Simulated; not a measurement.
Input (CCSD(T)/def2-SVPD):

Input:
```yaml
crystal:
  periodic: [false, false, false]
  atoms:
    - {symbol: W, position_ang: [0.06833537, 0.12437509, 0.10256563]}
    - {symbol: O, position_ang: [1.30943601, -0.68607671, -0.68606428]}
    - {symbol: O, position_ang: [-0.63794453, -1.05820541, 1.06265526]}
    - {symbol: F, position_ang: [-1.15874995, 0.52783339, -1.17806493]}
basis:
  gaussian:
    orbitals: def2-SVPD
total_charge: 1
magnetization: {spin_polarized: false}
correlation: {method: ccsd_t, electrons: outside_noble_gas}
output: {forces: true}
```

Output:

```
WARN dft: RAYON_NUM_THREADS=1 ignored (pool sized by the plan → 1); use --threads N
Functional definition: HF
integrals: 0.14 GiB planned
983 factors; integrals over basis functions are off by at most 5.0e-4 eV
mean field: 0.32 GiB planned
mean field evaluation 1: about -8550.9522 eV, gradient 1.1e2 eV
mean field evaluation 2: about -8551.0843 eV, gradient 1.1e2 eV
mean field evaluation 4: about -8572.6271 eV, gradient 1.7e1 eV
mean field evaluation 8: about -8573.1862 eV, gradient 8.0e-1 eV
mean field evaluation 16: about -8573.1924 eV, gradient 1.3e-5 eV
mean field evaluation 32: about -8553.6358 eV, gradient 6.3e1 eV
mean field evaluation 64: about -8550.7902 eV, gradient 6.2e1 eV
mean field evaluation 96: about -8564.6667 eV, gradient 5.3e-4 eV
mean field evaluation 128: about -8561.6220 eV, gradient 1.3e0 eV
mean field evaluation 160: about -8561.8494 eV, gradient 1.6e0 eV
mean field evaluation 192: about -8562.3967 eV, gradient 1.6e1 eV
mean field evaluation 224: about -8560.6200 eV, gradient 1.6e0 eV
mean field evaluation 256: about -8559.3023 eV, gradient 1.3e-2 eV
mean field evaluation 288: about -8557.6402 eV, gradient 3.0e0 eV
mean field evaluation 320: about -8560.4894 eV, gradient 1.0e1 eV
mean field -8573.19238340 eV, -315.0590089715 hartree, gradient 2.3e-6 eV, S^2 0.000000; 0 other end points of the search recorded, 0 dependent functions left out; unrestricted orbitals would lower it
7 core orbitals not correlated
reference -8573.19238340 eV, -315.0590089715 hartree; 12, 12 occupied and 85, 85 virtual orbitals, 983 factors
densities: 0.62 GiB planned
second order -23.51764314 eV of doubles, -0.00000000 eV of singles
coupled cluster: 0.44 GiB planned
cycle   1  -19.36456855 eV  change     4.2e0 eV  update   3.3e-1
cycle   2  -21.23330261 eV  change    -1.9e0 eV  update   2.3e-1
cycle   3  -21.47462243 eV  change   -2.4e-1 eV  update   4.1e-2
cycle   4  -21.47632282 eV  change   -1.7e-3 eV  update   1.9e-2
cycle   5  -21.46748650 eV  change    8.8e-3 eV  update   7.1e-3
cycle   6  -21.47949226 eV  change   -1.2e-2 eV  update   3.7e-3
cycle   7  -21.47613863 eV  change    3.4e-3 eV  update   2.1e-3
cycle   8  -21.47358129 eV  change    2.6e-3 eV  update   1.0e-3
cycle   9  -21.47408940 eV  change   -5.1e-4 eV  update   4.0e-4
cycle  10  -21.47439965 eV  change   -3.1e-4 eV  update   1.6e-4
cycle  11  -21.47424876 eV  change    1.5e-4 eV  update   9.2e-5
cycle  12  -21.47423065 eV  change    1.8e-5 eV  update   4.4e-5
cycle  13  -21.47431789 eV  change   -8.7e-5 eV  update   1.7e-5
cycle  14  -21.47429094 eV  change    2.7e-5 eV  update   8.4e-6
cycle  15  -21.47429721 eV  change   -6.3e-6 eV  update   6.0e-6
cycle  16  -21.47430368 eV  change   -6.5e-6 eV  update   2.2e-6
perturbative correction -1.28180947 eV, -0.0471056293 hartree
the calculation of the forces begins
Total energy: -8595.94849655 eV, -315.8952807051 hartree
Atom 0 at     0.068335     0.124375     0.102566 Å, force     0.273835     1.632143     0.652264 eV/Å
Atom 1 at     1.309436    -0.686077    -0.686064 Å, force     1.024958    -0.766902    -0.659908 eV/Å
Atom 2 at    -0.637945    -1.058205     1.062655 Å, force    -0.571442    -1.071962     0.773635 eV/Å
Atom 3 at    -1.158750     0.527833    -1.178065 Å, force    -0.727352     0.206721    -0.765991 eV/Å
Dipole moment:     0.313305     0.804936     0.520189 e Å
```
